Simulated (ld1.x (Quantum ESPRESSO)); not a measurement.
**Logarithmic derivatives: Th, ultrasoft**

| Item | Value |
| --- | --- |
| Element | thorium (Th) |
| Generator | ld1.x (Quantum ESPRESSO) 7.5 |
| Type | ultrasoft |
| Functional | PBE |
| Relativity | fully relativistic |
| Frozen core | [Xe] 4f14 5d10 |
| Valence charge | 12 |
| Reference configuration | 5f1 6s2 6p6 6d1 7s2 7p0 |
| Partial waves | 6s (bound): rcut 1.95, rcutus 2.10 bohr; 7s (bound): rcut 1.95, rcutus 2.10 bohr; 6p (bound): rcut 3.05, rcutus 3.85 bohr; 7p (bound, empty): rcut 3.05, rcutus 3.85 bohr; 6d (bound): rcut 3.40, rcutus 4.50 bohr; 6d channel at 1.7 Ry: rcut 3.40, rcutus 4.50 bohr; 5f (bound): rcut 0.90, rcutus 1.20 bohr; 5f channel at 2.65 Ry: rcut 0.90, rcutus 1.20 bohr |
| Local potential | all-electron potential smoothed inside 3.15 bohr (lloc = -1) |
| Core correction | none |
| Augmentation charge | PSQ, inside the norm-conserving radii |

Open shells are filled in proportion to 2j + 1 (rel_dist='average').

The phase is arctan(r·u′/u) with u = r·R(r), unwrapped; energies in Ry, scanned from -5 to 5 Ry. A pole is an energy at which the radial function vanishes at the test radius. The pseudo phase is shifted by a multiple of π to meet the all-electron one at the reference energy, and phase errors are pseudo minus all-electron; the curves can meet again beyond the range given. Levels narrower than the energy grid can be missing from the lists of poles.

| channel | radius (bohr) | reference energy (Ry) | poles, all-electron | poles, pseudo | unbroken range about the reference energy with phases within 0.05 rad | phase error 1 Ry above the reference energy (rad) |
| --- | --- | --- | --- | --- | --- | --- |
| s | 4.92 | -0.30 | 0.06, 2.50 | 0.06, 2.49 | below 3.9 | -0.000 |
| p1/2 | 4.92 | -0.12 | -1.98, 0.50, 3.08 | -1.98, 0.48, 2.44 | below 1.0 | -0.030 |
| p3/2 | 4.92 | -0.08 | -1.42, 0.76, 3.51 | -1.42, -0.62, 0.62, 3.49 | -0.5 to 0.7 | -0.071 |
| d3/2 | 4.92 | -0.19 | -0.07, 1.75, 4.74 | -0.07, 1.75, 4.48 | below 0.6 | -0.035 |
| d5/2 | 4.92 | -0.16 | -0.01, 1.82, 4.85 | -0.01, 1.82, 4.48 | below 0.7 | -0.050 |
| f5/2 | 4.92 | -0.11 | -0.09, 1.33, 3.59 | -0.09, 1.33, 3.60 | below 4.9 | +0.001 |
| f7/2 | 4.92 | -0.07 | -0.05, 1.35, 3.63 | -0.05, 1.35, 3.63 | below 4.9 | +0.001 |

A Bessel basis up to 400 Ry misses an occupied level by 0.03 Ry, so cutoffs and ghosts were not judged. Its overlap operator is not positive definite in a basis up to 400 Ry (lowest eigenvalue p3/2 -0.95), so the file is unfit for use: the generalised eigenproblem breaks down once the basis is large enough, and its test numbers describe a broken file.

Phases in the f5/2 channel:

```json
{"E (Ry)": "-5.00", "all-electron": "1.482", "pseudo": "1.482"}
{"E (Ry)": "-4.74", "all-electron": "1.479", "pseudo": "1.479"}
{"E (Ry)": "-4.48", "all-electron": "1.477", "pseudo": "1.477"}
{"E (Ry)": "-4.22", "all-electron": "1.474", "pseudo": "1.474"}
{"E (Ry)": "-3.96", "all-electron": "1.471", "pseudo": "1.471"}
{"E (Ry)": "-3.70", "all-electron": "1.468", "pseudo": "1.468"}
{"E (Ry)": "-3.44", "all-electron": "1.464", "pseudo": "1.464"}
{"E (Ry)": "-3.18", "all-electron": "1.460", "pseudo": "1.460"}
{"E (Ry)": "-2.92", "all-electron": "1.456", "pseudo": "1.456"}
{"E (Ry)": "-2.66", "all-electron": "1.450", "pseudo": "1.450"}
{"E (Ry)": "-2.40", "all-electron": "1.444", "pseudo": "1.444"}
{"E (Ry)": "-2.14", "all-electron": "1.438", "pseudo": "1.438"}
{"E (Ry)": "-1.88", "all-electron": "1.429", "pseudo": "1.429"}
{"E (Ry)": "-1.62", "all-electron": "1.420", "pseudo": "1.420"}
{"E (Ry)": "-1.36", "all-electron": "1.408", "pseudo": "1.408"}
{"E (Ry)": "-1.10", "all-electron": "1.392", "pseudo": "1.392"}
{"E (Ry)": "-0.84", "all-electron": "1.371", "pseudo": "1.371"}
{"E (Ry)": "-0.58", "all-electron": "1.339", "pseudo": "1.339"}
{"E (Ry)": "-0.32", "all-electron": "1.278", "pseudo": "1.278"}
{"E (Ry)": "-0.06", "all-electron": "-1.750", "pseudo": "-1.750"}
{"E (Ry)": "0.20", "all-electron": "-2.008", "pseudo": "-2.008"}
{"E (Ry)": "0.46", "all-electron": "-2.583", "pseudo": "-2.581"}
{"E (Ry)": "0.72", "all-electron": "-4.134", "pseudo": "-4.131"}
{"E (Ry)": "0.98", "all-electron": "-4.545", "pseudo": "-4.544"}
{"E (Ry)": "1.24", "all-electron": "-4.681", "pseudo": "-4.680"}
{"E (Ry)": "1.50", "all-electron": "-4.765", "pseudo": "-4.764"}
{"E (Ry)": "1.76", "all-electron": "-4.851", "pseudo": "-4.850"}
{"E (Ry)": "2.02", "all-electron": "-5.008", "pseudo": "-5.007"}
{"E (Ry)": "2.28", "all-electron": "-5.778", "pseudo": "-5.775"}
{"E (Ry)": "2.54", "all-electron": "-7.426", "pseudo": "-7.426"}
{"E (Ry)": "2.80", "all-electron": "-7.681", "pseudo": "-7.681"}
{"E (Ry)": "3.06", "all-electron": "-7.768", "pseudo": "-7.768"}
{"E (Ry)": "3.32", "all-electron": "-7.817", "pseudo": "-7.816"}
{"E (Ry)": "3.58", "all-electron": "-7.852", "pseudo": "-7.852"}
{"E (Ry)": "3.84", "all-electron": "-7.884", "pseudo": "-7.883"}
{"E (Ry)": "4.10", "all-electron": "-7.917", "pseudo": "-7.916"}
{"E (Ry)": "4.36", "all-electron": "-7.962", "pseudo": "-7.958"}
{"E (Ry)": "4.62", "all-electron": "-8.038", "pseudo": "-8.028"}
{"E (Ry)": "4.88", "all-electron": "-8.253", "pseudo": "-8.207"}
```

Timing: the run behind this took 3.2 s on one thread (processor not recorded).
